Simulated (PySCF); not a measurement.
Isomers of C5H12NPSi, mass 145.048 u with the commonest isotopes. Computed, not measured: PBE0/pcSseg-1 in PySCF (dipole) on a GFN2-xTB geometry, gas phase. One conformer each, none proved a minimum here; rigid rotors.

Question: Order these by rotational constant B, smallest first.
A. `[SiH3:1]/[CH:2]=[P:3]\[N:4]1[CH2:5][CH2:6][CH2:7][CH2:8]1` with C2–P3–N4–C5 -33°, P3–N4–C5–C6 -128°, N4–C5–C6–C7 -1°, C5–C6–C7–C8 -21°, C6–C7–C8–N4 36°
B. `[CH3:1][C:2]([CH3:3])([CH2:4][C:5]#[N:6])[SiH2:7][PH2:8]` with C1–C2–C4–C5 63°, C1–C2–Si7–P8 -168°, C2–Si7–P8–H 94° and -173°
C. `[CH2:1]=[CH:2][P@@:3]1(=[N:4][SiH3:5])[CH2:6][C@H:7]1[CH3:8]` with C1–C2–P3–N4 2°

Answer: A (882.8 MHz), C (969.7 MHz), B (1173 MHz).

Question: Order these by rotational constant C, largest first.
A. `[SiH3:1]/[CH:2]=[P:3]\[N:4]1[CH2:5][CH2:6][CH2:7][CH2:8]1` with C2–P3–N4–C5 -33°, P3–N4–C5–C6 -128°, N4–C5–C6–C7 -1°, C5–C6–C7–C8 -21°, C6–C7–C8–N4 36°
B. `[CH2:1]=[CH:2][P@@:3]1(=[N:4][SiH3:5])[CH2:6][C@H:7]1[CH3:8]` with C1–C2–P3–N4 2°
C. `[CH3:1][C:2]([CH3:3])([CH2:4][C:5]#[N:6])[SiH2:7][PH2:8]` with C1–C2–C4–C5 63°, C1–C2–Si7–P8 -168°, C2–Si7–P8–H 94° and -173°

Answer: C (880.0 MHz), B (753.2 MHz), A (704.6 MHz).

Question: Order these by dipole moment, largest first.
A. `[CH2:1]=[CH:2][P@@:3]1(=[N:4][SiH3:5])[CH2:6][C@H:7]1[CH3:8]` with C1–C2–P3–N4 2°
B. `[CH3:1][C:2]([CH3:3])([CH2:4][C:5]#[N:6])[SiH2:7][PH2:8]` with C1–C2–C4–C5 63°, C1–C2–Si7–P8 -168°, C2–Si7–P8–H 94° and -173°
C. `[SiH3:1]/[CH:2]=[P:3]\[N:4]1[CH2:5][CH2:6][CH2:7][CH2:8]1` with C2–P3–N4–C5 -33°, P3–N4–C5–C6 -128°, N4–C5–C6–C7 -1°, C5–C6–C7–C8 -21°, C6–C7–C8–N4 36°

Answer: A (3.95 D), B (3.22 D), C (2.60 D).

```json
{"SMILES": "[SiH3]/C=P\\N1CCCC1", "point group": "C1", "Ia (u·Å²)": "192.95", "Ib (u·Å²)": "572.50", "Ic (u·Å²)": "717.21", "κ": "-0.81", "μa (D)": "2.44", "μb (D)": "0.91", "μc (D)": "0.03"}
{"SMILES": "C=C[P@@]1(=N[SiH3])C[C@H]1C", "point group": "C1", "Ia (u·Å²)": "233.95", "Ib (u·Å²)": "521.16", "Ic (u·Å²)": "670.97", "κ": "-0.69", "μa (D)": "3.33", "μb (D)": "1.62", "μc (D)": "1.38"}
{"SMILES": "CC(C)(CC#N)[SiH2]P", "point group": "C1", "Ia (u·Å²)": "321.73", "Ib (u·Å²)": "431.00", "Ic (u·Å²)": "574.29", "κ": "-0.15", "μa (D)": "0.41", "μb (D)": "3.09", "μc (D)": "0.83"}
```

Cost: 3 timed runs behind this (PBE0/pcSseg-1 NMR shielding; inputs of 20 atoms) needed 37 s to 2.5 min of wall time each, on one thread of Arm Neoverse N1 or Arm Neoverse V2 (where recorded). Some hosts were shared with other jobs.
